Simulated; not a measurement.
The numbers below are computed, except where a source is named.
All-electron atom: At2+ in [Xe] 4f14 5d10 6p3 7p2 (not the ground configuration). Level of theory: Dirac Kohn-Sham, PBE, spin-unpolarised, spherical densities, finite nucleus; open shells fill j = l - 1/2 first; Fermi nuclear charge, rms radius 5.5391 fm (a radial shooting solver on a logarithmic mesh with Libxc functionals).

Normalised radial functions P(r) = r R(r) (large component), r in bohr:

r,7p1/2
0.0008106,0.0022
0.0009512,0.0026
0.001125,0.0031
0.00132,0.0036
0.00155,0.0043
0.001818,0.0050
0.002134,0.0060
0.002504,0.0071
0.002939,0.0084
0.003449,0.0101
0.004079,0.0122
0.004787,0.0146
0.005618,0.0175
0.006593,0.0209
0.007737,0.0250
0.009079,0.0297
0.01065,0.0351
0.0125,0.0410
0.01479,0.0476
0.01736,0.0539
0.02037,0.0595
0.0239,0.0637
0.02805,0.0652
0.03292,0.0627
0.03863,0.0549
0.04533,0.0404
0.05362,0.0177
0.06293,-0.0100
0.07385,-0.0407
0.08666,-0.0690
0.1017,-0.0877
0.1193,-0.0890
0.14,-0.0674
0.1643,-0.0231
0.1944,0.0388
0.2281,0.0951
0.2677,0.1273
0.3142,0.1179
0.3687,0.0621
0.4327,-0.0274
0.5077,-0.1217
0.5958,-0.1852
0.7048,-0.1872
0.8271,-0.1170
0.9707,0.0086
1.139,0.1533
1.337,0.2709
1.569,0.3196
1.841,0.2741
2.16,0.1338
2.555,-0.0837
2.999,-0.3044
3.519,-0.4831
4.13,-0.5725
4.846,-0.5483
5.687,-0.4295
6.674,-0.2779
7.832,-0.1481
9.265,-0.0602
10.87,-0.0197
12.76,-0.0049
14.97,-0.0009

7p1/2: eigenvalue -11.856 eV, 5 radial nodes at r = 0.0596, 0.175, 0.413, 0.961, 2.40 bohr, <r> = 4.54 bohr, 90 % of the charge inside 6.34 bohr.

Cost: the run behind this took 0.2 s on one thread (processor not recorded).
